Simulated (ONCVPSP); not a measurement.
Cutoff test, silver, ONCV

ONCVPSP 4.0.1 input, shortened (lines: element, Z, core and valence counts, functional; n l f; lmax; l rc ep ncon nbas qcut; lloc lpopt rc5 dvloc0; l nproj debl; icmod fcfact rcfact), PBE, scalar-relativistic:

```
  Ag 47.00    6    5        4      upf
    1    0    2.00
    2    0    2.00
    2    1    6.00
    3    0    2.00
    3    1    6.00
    3    2   10.00
    4    0    2.00
    4    1    6.00
    4    2   10.00
    5    0    0.75
    5    1    0.25
    2
    0    1.75    0.00    4    7    7.40
    1    1.75    0.00    4    8    6.10
    2    1.95    0.00    4    8    9.40
    4    1    1.60    6.00
    0    2    2.80
    1    2    2.30
    2    1    2.90
    2    0.40    0.80
```

Task: For each optimised wave give the share of its norm inside rc, the residual kinetic energy above qcut (Ha) and the cutoffs (Ha) for errors of 10, 1, 0.1 and 0.01 mHa per electron.

Result:

```json
{"wave": "4s", "norm inside rc": "0.986", "residual KE": "6.2e-07", "10 mHa": "7.0", "1 mHa": "16.0", "0.1 mHa": "20.7", "0.01 mHa": "23.9"}
{"wave": "5s", "norm inside rc": "0.091", "residual KE": "3.2e-06", "10 mHa": "5.5", "1 mHa": "15.8", "0.1 mHa": "21.5", "0.01 mHa": "25.6"}
{"wave": "4p", "norm inside rc": "0.963", "residual KE": "2.7e-04", "10 mHa": "13.7", "1 mHa": "16.8", "0.1 mHa": "27.2", "0.01 mHa": "65.1"}
{"wave": "5p", "norm inside rc": "0.017", "residual KE": "1.6e-05", "10 mHa": "8.2", "1 mHa": "12.7", "0.1 mHa": "16.2", "0.01 mHa": "19.7"}
{"wave": "4d", "norm inside rc": "0.824", "residual KE": "7.0e-09", "10 mHa": "21.6", "1 mHa": "27.2", "0.1 mHa": "31.9", "0.01 mHa": "35.7"}
```

The occupied waves need 27 Ha and 32 Ha for 1 and 0.1 mHa. 1 of 4 tests not solved or not reliable.

Cost: the ONCVPSP run behind this took 2.8 s (wall time) on one thread (processor not recorded).
